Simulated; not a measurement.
Two isomers of C3H9NSi: A = `C/C=N\[SiH2]C`, B = `CCC(=N)[SiH3]`.

Gas-phase electronic energies from the program, PBE0-D4/def2-TZVP geometries. CBS: MP2 limit from def2 TZ/QZ plus the TZ coupled-cluster correction, frozen cores. Functionals use def2-TZVPP. B3LYP here is the variant with VWN-RPA as its local correlation; programs differ in this. One conformer a species, not always the lowest.

Which isomer does CCSD(T)/CBS put lower? Give the gap. (Best estimate.)

The program gave: A, by 91.8 kJ/mol.

Give E(B) − E(A) in kJ/mol with B3LYP, ωB97M-V, LDA (SPW92), MP2/def2-TZVPP, B3LYP-D4, r2SCAN-D4, CCSD(T)/def2-TZVPP. (An estimate is asked.)

Computed: B3LYP 100.1, ωB97M-V 94.8, LDA (SPW92) 90.9, MP2/def2-TZVPP 94.6, B3LYP-D4 97.0, r2SCAN-D4 99.4, CCSD(T)/def2-TZVPP 88.9. None reverses the order clearly.

Does the order hold for the free energy at 298.15 K (harmonic terms from PBE0-D4)? (Best estimate.)

The calculation gave: Yes: G(B) − G(A) = +92.4 kJ/mol, for one conformer each. Modes under 60 cm⁻¹, often nearly free rotors, make the harmonic entropy too high.

Largest T1 diagnostic: 0.012.

From BLYP to BHLYP (50 % exact exchange), in def2-TZVPP and without D4, E(B) − E(A) moves by +3.8 kJ/mol. In def2-TZVPP, CCSD(T) changes the Hartree–Fock value by −14.2 kJ/mol (the triples alone add −1.9 kJ/mol) and MP2 changes it by −8.5 kJ/mol.

Wall times of runs on species here (14 atoms): PBE0-D4/def2-TZVPP single point (2 runs), 3.6 to 5.5 s each; B3LYP-D4/def2-TZVPP single point (2 runs), 6.5 to 8.5 s each; PBE0-D4/def2-TZVP relaxation (2 runs), 33 to 57 s each; CCSD(T)/def2-TZVPP single point (2 runs), 5.1 to 5.4 min each. They ran on 4 threads of Arm Neoverse V1. The hosts were shared, so the times are rough. The program was a development build.
